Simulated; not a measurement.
The inner images of a band of CH6BNO + ClH (12 atoms, charge 0, multiplicity 1) are given out of order.

Level of theory: RKS r2SCAN/def2-SVP.

Image 0:

```xyz
12
Properties=species:S:1:pos:R:3
B 0.052 -0.300 0.188
N -0.002 -0.109 1.613
H -0.872 -0.223 2.121
H 0.816 -0.320 2.177
O 1.304 -0.500 -0.323
H 1.310 -0.530 -1.286
C -1.258 -0.161 -0.677
H -2.110 -0.708 -0.241
H -1.549 0.905 -0.699
H -1.141 -0.494 -1.720
Cl -0.132 2.992 1.236
H -0.030 1.682 1.476
```

Image 8:

```xyz
12
Properties=species:S:1:pos:R:3
B 0.092 0.340 0.123
N -0.130 0.194 1.743
H -0.459 -0.745 1.985
H 0.776 0.350 2.193
O 1.144 -0.587 -0.091
H 1.361 -0.652 -1.027
C -1.303 0.112 -0.629
H -1.690 -0.914 -0.482
H -2.090 0.824 -0.327
H -1.172 0.247 -1.716
Cl 0.646 2.174 0.001
H -0.788 0.892 2.093
```

Task: Put them in order from the first end to the last, with their energies above the first end.
A.
```xyz
12
Properties=species:S:1:pos:R:3
B 0.018 -0.288 0.227
N -0.040 -0.051 1.644
H -0.923 -0.080 2.143
H 0.754 -0.305 2.225
O 1.262 -0.575 -0.260
H 1.282 -0.622 -1.222
C -1.284 -0.162 -0.652
H -1.882 -1.089 -0.591
H -1.927 0.661 -0.299
H -1.073 0.017 -1.719
Cl 0.107 3.003 0.993
H 0.094 1.725 1.377
```
B.
```xyz
12
Properties=species:S:1:pos:R:3
B -0.001 -0.220 0.257
N -0.072 -0.012 1.689
H -0.953 -0.096 2.184
H 0.730 -0.273 2.257
O 1.252 -0.502 -0.201
H 1.319 -0.510 -1.162
C -1.302 -0.130 -0.623
H -1.798 -1.117 -0.624
H -2.026 0.601 -0.230
H -1.104 0.135 -1.674
Cl 0.241 2.759 0.641
H 0.102 1.600 1.351
```
C.
```xyz
12
Properties=species:S:1:pos:R:3
B 0.013 -0.037 0.199
N -0.056 0.166 1.721
H -0.935 -0.071 2.178
H 0.744 -0.218 2.227
O 1.238 -0.490 -0.174
H 1.345 -0.537 -1.131
C -1.316 -0.098 -0.624
H -1.748 -1.115 -0.567
H -2.064 0.617 -0.252
H -1.149 0.128 -1.689
Cl 0.254 2.569 0.411
H 0.062 1.321 1.566
```
D.
```xyz
12
Properties=species:S:1:pos:R:3
B 0.041 -0.298 0.198
N -0.013 -0.074 1.618
H -0.891 -0.136 2.121
H 0.790 -0.315 2.194
O 1.287 -0.558 -0.300
H 1.297 -0.609 -1.262
C -1.266 -0.160 -0.670
H -2.007 -0.934 -0.405
H -1.742 0.816 -0.473
H -1.089 -0.231 -1.755
Cl -0.047 3.019 1.163
H 0.028 1.714 1.437
```
E.
```xyz
12
Properties=species:S:1:pos:R:3
B 0.068 0.360 0.121
N -0.115 0.225 1.758
H -0.917 -0.344 2.037
H 0.740 -0.201 2.128
O 1.198 -0.467 -0.104
H 1.399 -0.530 -1.045
C -1.303 0.011 -0.626
H -1.594 -1.048 -0.488
H -2.149 0.646 -0.312
H -1.191 0.169 -1.712
Cl 0.459 2.248 -0.039
H -0.208 1.166 2.146
```
F.
```xyz
12
Properties=species:S:1:pos:R:3
B 0.083 0.354 0.121
N -0.129 0.213 1.748
H -0.725 -0.582 1.992
H 0.797 0.066 2.160
O 1.170 -0.533 -0.091
H 1.385 -0.596 -1.028
C -1.302 0.065 -0.628
H -1.631 -0.982 -0.490
H -2.125 0.729 -0.313
H -1.185 0.219 -1.714
Cl 0.572 2.209 -0.025
H -0.524 1.073 2.133
```
G.
```xyz
12
Properties=species:S:1:pos:R:3
B 0.046 0.226 0.148
N -0.073 0.202 1.762
H -0.956 -0.128 2.153
H 0.720 -0.269 2.202
O 1.229 -0.451 -0.150
H 1.361 -0.528 -1.102
C -1.310 -0.055 -0.629
H -1.671 -1.098 -0.545
H -2.113 0.618 -0.292
H -1.164 0.147 -1.704
Cl 0.299 2.337 0.156
H 0.021 1.234 1.867
```

Result: D (+0.1 kcal/mol), A (+0.3 kcal/mol), B (+2.0 kcal/mol), C (+8.9 kcal/mol), G (+0.9 kcal/mol), E (-4.5 kcal/mol), F (-5.3 kcal/mol).

Time of the run: 2.8 min on 4 threads of Arm Neoverse V2, on a shared host, peak memory 0.18 GiB.
